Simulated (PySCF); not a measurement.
# Relativistic effects on the NMR shieldings of `[CH2](CC)[InH2]`, C3H9In

Atom-mapped SMILES (the numbers label the heavy atoms): `[CH3:1][CH2:2][CH2:3][InH2:4]`. Each H is labelled by its parent atom.

Calculated values (PySCF 2.14.0): GIAO shieldings, PBE0/pcJ-1 (dyall-v2z on In), isolated molecule, finite nuclei, structure from PBE0-D3(BJ)/def2-SVP.

Equivalent atoms are averaged.

Isotropic shieldings, without relativity:
```json
{"atoms": "In4", "σ (ppm)": "2352"}
{"atoms": "C1", "σ (ppm)": "162.1"}
{"atoms": "C2", "σ (ppm)": "160.1"}
{"atoms": "C3", "σ (ppm)": "161.5"}
{"atoms": "H(C1)", "σ (ppm)": "30.40"}
{"atoms": "H(C2)", "σ (ppm)": "29.46"}
{"atoms": "H(C3)", "σ (ppm)": "30.46"}
{"atoms": "H(In4)", "σ (ppm)": "25.19"}
```

Problem. Give the shieldings of the two-component calculation and the changes.

Solution. 
```json
{"atoms": "In4", "place against the nearest atom past Zn": "itself", "scalar change": "-73", "spin change": "+829", "σ, full (ppm)": "3108"}
{"atoms": "C1", "place against the nearest atom past Zn": "3 bonds away", "scalar change": "+0.4", "spin change": "+1.8", "σ, full (ppm)": "164.3"}
{"atoms": "C2", "place against the nearest atom past Zn": "2 bonds away", "scalar change": "-0.4", "spin change": "+1.1", "σ, full (ppm)": "160.8"}
{"atoms": "C3", "place against the nearest atom past Zn": "bonded", "scalar change": "-4.7", "spin change": "-4.5", "σ, full (ppm)": "152.4"}
{"atoms": "H(C1)", "place against the nearest atom past Zn": "4 bonds away", "scalar change": "-0.01", "spin change": "+0.01", "σ, full (ppm)": "30.40"}
{"atoms": "H(C2)", "place against the nearest atom past Zn": "3 bonds away", "scalar change": "-0.02", "spin change": "-0.37", "σ, full (ppm)": "29.07"}
{"atoms": "H(C3)", "place against the nearest atom past Zn": "2 bonds away", "scalar change": "-0.22", "spin change": "-0.07", "σ, full (ppm)": "30.17"}
{"atoms": "H(In4)", "place against the nearest atom past Zn": "bonded", "scalar change": "-0.53", "spin change": "-5.36", "σ, full (ppm)": "19.30"}
```

Scalar change: spin-free X2C less non-relativistic. Spin change: spin–orbit X2C less spin-free X2C; at a heavy nucleus it also holds the spin-dependent field terms, which shield all compounds of the element alike (a few ppm at F already). Among H and C the largest spin change is at H(In4) (bonded): deshielded by 5.36 ppm, so its chemical shift rises against a spin-free estimate.

Problem. How much does spin–orbit coupling lower the total energy, and what happens to the HOMO–LUMO gap?

Solution. With screened-nuclear spin–orbit coupling the energy falls by 19.9 eV, nearly all of it in the cores of the heavy atoms; the gap stays at 5.59 eV.

Run times: 3 timed runs behind this (PBE0/pcJ-1 In:dyall-v2z NMR shielding; inputs of 13 atoms) needed 37 s to 2 min of wall time each, on one thread of Intel Xeon 6975P-C. The hosts were shared with other jobs, which can slow a run.
